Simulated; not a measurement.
All-electron atom: Br I in [Ar] 3d9.75 4s2 4p5 5s0.25 (fractional occupations, a model configuration). Method: Dirac Kohn-Sham, LDA (Slater exchange, Perdew-Zunger correlation), spin-unpolarised, spherical densities, finite nucleus; open shells are shared between the two j in proportion to 2j + 1; Fermi nuclear charge, rms radius 4.1629 fm; computed with a radial shooting solver on a logarithmic mesh with Libxc functionals.

Unscreened Slater integrals over Kohn-Sham orbitals (cm^-1). Large and small components are both included. Empty in this configuration: 5p1/2.

\begin{tabular}{lr}
integral & value \\ \hline
F0(5s1/2,5s1/2) & 30047 \\
F0(5s1/2,4p3/2) & 39203 \\
G1(5s1/2,4p3/2) & 2580.9 \\
F0(5s1/2,4p1/2) & 39267 \\
G1(5s1/2,4p1/2) & 2400.2 \\
F0(5s1/2,4s1/2) & 39751 \\
G0(5s1/2,4s1/2) & 1193.1 \\
F0(5s1/2,5p1/2) & 22010 \\
G1(5s1/2,5p1/2) & 11244 \\
F0(4p3/2,4p3/2) & 96904 \\
F2(4p3/2,4p3/2) & 49675 \\
F0(4p3/2,4p1/2) & 98011 \\
G2(4p3/2,4p1/2) & 50216 \\
F0(4p3/2,4s1/2) & 106760 \\
G1(4p3/2,4s1/2) & 69027 \\
F0(4p3/2,5p1/2) & 24462 \\
G2(4p3/2,5p1/2) & 585.50 \\
F0(4p1/2,4p1/2) & 99159 \\
F0(4p1/2,4s1/2) & 108270 \\
G1(4p1/2,4s1/2) & 70921 \\
F0(4p1/2,5p1/2) & 24481 \\
G0(4p1/2,5p1/2) & 504.33 \\
F0(4s1/2,4s1/2) & 120460 \\
F0(4s1/2,5p1/2) & 24627 \\
G1(4s1/2,5p1/2) & 752.83 \\
F0(5p1/2,5p1/2) & 18427 \\
\end{tabular}

The calculation behind this took 0.14 s on one thread (processor not recorded).
